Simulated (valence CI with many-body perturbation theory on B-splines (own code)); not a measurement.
**Level structure of Pa¹⁹⁺**

Computed by relativistic CI+MBPT: four valence electrons over a frozen Dirac-Fock core [Xe] 4f14, radial functions for each j: 7 s, 7 p, 8 d, 6 f, 4 g, 1 h, with the one-electron correlation potential Σ1 (screened to all orders), the two-electron term Σ2, the three-electron term Σ3, Breit, model QED; selected single and double excitations, second order for the rest, scaled by the run's own slope (own B-spline code, finite nucleus).

No measured levels were compared; by estimate terms of the open shell hold to 2 to 4 % of their energy, and close levels can change places. Excitations out of the core, of the other parity, are not computed and may begin above about 74 eV (a cautious bound); beyond it only levels of the ground parity were kept, without lifetimes.

Levels 46 to 72 of 72, with energies above the lowest level, (5d3/2^4) J=0. "Leading %" is the weight of the configuration and term that name the level; weights of strongly mixed levels are sums over their largest components and can fall short. In the jj column 3d3/2^4 stands for four electrons in 3d with j = 3/2.

```
No.  Configuration  Term  J  E (cm⁻¹)  Leading %      g                Leading jj
 46         5d3.6s    3P  0    968000         99          5d3/2^2 5d5/2 6s (99 %)
 47         5d3.6s    5P  3    991070         51  1.458   5d3/2^2 5d5/2 6s (84 %)
 48         5d3.6s    3P  2   1001400         32  1.131   5d3/2^2 5d5/2 6s (92 %)
 49         5d3.6s    5F  4   1017700         53  1.210   5d3/2 5d5/2^2 6s (93 %)
 50         5d3.6s    5F  5   1023800         52  1.224   5d3/2 5d5/2^2 6s (93 %)
 51         5d3.6s    3F  3   1024100         44  1.016   5d3/2 5d5/2^2 6s (96 %)
 52         5d3.6s    5P  2   1033700         34  1.348   5d3/2 5d5/2^2 6s (98 %)
 53         5d3.6s    3F  4   1033700         50  1.056   5d3/2 5d5/2^2 6s (98 %)
 54         5d3.6s    3P  1   1034500         37  1.456   5d3/2 5d5/2^2 6s (97 %)
 55         5d3.6s    3D  3   1040700         40  1.333   5d3/2 5d5/2^2 6s (86 %)
 56         5d3.6s    3H  6   1041300        100  1.165  5d3/2 5d5/2^2 6s (100 %)
 57         5d3.6s    3P  1   1041800         54  1.193   5d3/2 5d5/2^2 6s (98 %)
 58         5d3.6s    3P  0   1044800         99          5d3/2 5d5/2^2 6s (99 %)
 59         5d3.6s    1H  5   1048600         64  1.015   5d3/2 5d5/2^2 6s (98 %)
 60         5d3.6s    3P  2   1049000         32  1.151   5d3/2 5d5/2^2 6s (92 %)
 61         5d3.6s    3D  3   1053300         46  1.236   5d3/2 5d5/2^2 6s (96 %)
 62         5d3.6s    3F  4   1056400         80  1.207   5d3/2 5d5/2^2 6s (98 %)
 63         5d3.6s    3F  2   1058800         38  0.967   5d3/2 5d5/2^2 6s (97 %)
 64         5d3.6s    1F  3   1062500         66  1.010   5d3/2 5d5/2^2 6s (95 %)
 65         5d3.6s    3D  1   1087200         72  0.661   5d3/2 5d5/2^2 6s (91 %)
 66         5d3.6s    3D  2   1087800         41  1.216   5d3/2 5d5/2^2 6s (84 %)
 67         5d3.6s    3G  5   1101400         54  1.225         5d5/2^3 6s (95 %)
 68         5d3.6s    3F  4   1110900         33  1.083         5d5/2^3 6s (98 %)
 69         5d3.6s    3D  2   1127500         33  1.278         5d5/2^3 6s (85 %)
 70         5d3.6s    3D  1   1129700         47  0.893         5d5/2^3 6s (91 %)
 71         5d3.6s    3D  3   1142900         62  1.291         5d5/2^3 6s (93 %)
 72         5d3.6s    1D  2   1149100         44  1.035         5d5/2^3 6s (93 %)
```

Run time: the calculation behind this took 4.5 min of wall time on one thread of Intel Xeon at 2.3 GHz. The host was shared with other jobs.
